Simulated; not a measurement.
Gas-phase electronic energies from the program, PBE0-D4/def2-TZVP geometries. CCSD(T)/CBS adds triple-zeta CCSD(T) − MP2 to the extrapolated MP2 energy (def2 sets, frozen cores). Functionals use def2-TZVPP. Elements past krypton have def2 core potentials. For Ga, I outer-core shells are correlated without core-valence functions, which leaves a few kJ/mol of doubt a bond. Scalar relativity is left out up to krypton. Each species was taken in one conformer, which may not be the lowest. Close contacts that the SMILES don't draw, and that count in the energies: Ga···I 3.02 Å in `FC(I)[CH2][GaH2]`.

Consider the ligand exchange at a Ga–C bond: `FC(I)[CH2][GaH2]` + `OCC(F)(F)F` → `FC(F)(F)C[O][GaH2]` + `CC(F)I`.

| species | CAM-B3LYP-D4 energy (Eh) |
| --- | --- |
| `FC(I)[CH2][GaH2]` | -2401.73780 |
| `OCC(F)(F)F` | -452.85506 |
| `FC(F)(F)C[O][GaH2]` | -2378.44411 |
| `CC(F)I` | -476.18285 |

(1) Work out ΔE.

Largest T1 diagnostic among the species: 0.014.

## Answers

(1) ΔE = (-2378.44411) + (-476.18285) − (-2401.73780) − (-452.85506) = -0.03410 Eh = -89.5 kJ/mol. CCSD(T)/CBS gives -73.6 kJ/mol.

At CCSD(T), def2-SVP lies −20.1 kJ/mol from the extrapolated value and def2-TZVPP −5.4 kJ/mol. From BLYP to BHLYP (50 % exact exchange), in def2-TZVPP and without D4, ΔE moves by −4.4 kJ/mol.

Wall times of runs on species here: PBE0-D4/def2-TZVP vibrational analysis (4 runs), 39 s to 4.6 min each. They ran on 2 to 4 threads of various AMD EPYC and Arm Neoverse processors (where recorded), plus one NVIDIA H100 GPU for one of the runs. Some shared hosts and GPUs; development build.
